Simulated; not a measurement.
Program: an electronic-structure code.

The input (input.yaml):

```yaml
crystal:
  periodic: [false, false, false]
  atoms:
    - { symbol: B, position_ang: [-0.081451, -0.748166, -0.064462] }
    - { symbol: O, position_ang: [0.01576, -1.205535, 1.219561] }
    - { symbol: H, position_ang: [-0.781397, -1.257156, 1.720161] }
    - { symbol: O, position_ang: [1.045938, -0.657159, -0.803619] }
    - { symbol: H, position_ang: [1.821159, -0.928982, -0.337941] }
    - { symbol: O, position_ang: [-1.240981, -0.372512, -0.663083] }
    - { symbol: H, position_ang: [-2.027447, -0.436919, -0.147859] }
    - { symbol: H, position_ang: [0.077015, 2.975716, 0.621948] }
    - { symbol: H, position_ang: [0.173203, 3.112913, 1.334492] }
basis:
  gaussian: { orbitals: def2-mTZVP }
hamiltonian:
  xc: hf
neb:
  order_check: false
  images: 7
  f_tol: 0.05
  max_iterations: 8
  initial_path: linear
  final_atoms:
    - { symbol: B, position: [0.10030906, 0.96335585, -1.04879368] }
    - { symbol: O, position: [-0.35663036, -0.95614394, 1.8517248] }
    - { symbol: H, position: [-0.31691749, -0.59489595, 2.72574925] }
    - { symbol: O, position: [1.20737965, 0.32816803, -0.59292339] }
    - { symbol: H, position: [1.07316632, -0.20826232, 0.17590519] }
    - { symbol: O, position: [-1.11804526, 0.85466454, -0.47026294] }
    - { symbol: H, position: [-1.14830181, 0.29382232, 0.29308413] }
    - { symbol: H, position: [0.20742908, 1.65290494, -2.00743079] }
    - { symbol: H, position: [-0.64659019, -1.85141348, 1.95214544] }
```

Launched with:

```bash
$ dft run input.yaml --threads 1 --pin off --max-ram 2048MiB --backend cpu --events-out ev --progress --plain --runs-dir out
```

Task: Does this input run?

Result: The program refused the input.

```
Error: 9 input errors — fix all and re-run
  1. invalid value for `neb.final_atoms`: atom 0 takes position alone, and under basis.gaussian position_ang alone
  2. invalid value for `neb.final_atoms`: atom 1 takes position alone, and under basis.gaussian position_ang alone
  3. invalid value for `neb.final_atoms`: atom 2 takes position alone, and under basis.gaussian position_ang alone
  4. invalid value for `neb.final_atoms`: atom 3 takes position alone, and under basis.gaussian position_ang alone
  5. invalid value for `neb.final_atoms`: atom 4 takes position alone, and under basis.gaussian position_ang alone
  6. invalid value for `neb.final_atoms`: atom 5 takes position alone, and under basis.gaussian position_ang alone
  7. invalid value for `neb.final_atoms`: atom 6 takes position alone, and under basis.gaussian position_ang alone
  8. invalid value for `neb.final_atoms`: atom 7 takes position alone, and under basis.gaussian position_ang alone
  9. invalid value for `neb.final_atoms`: atom 8 takes position alone, and under basis.gaussian position_ang alone
```

Run time: the run behind this (9 atoms in its input) lasted 0.02 s of wall time on one thread of Intel Xeon 6975P-C (Granite Rapids). The host was shared, so the time is rough. The program was a development build.
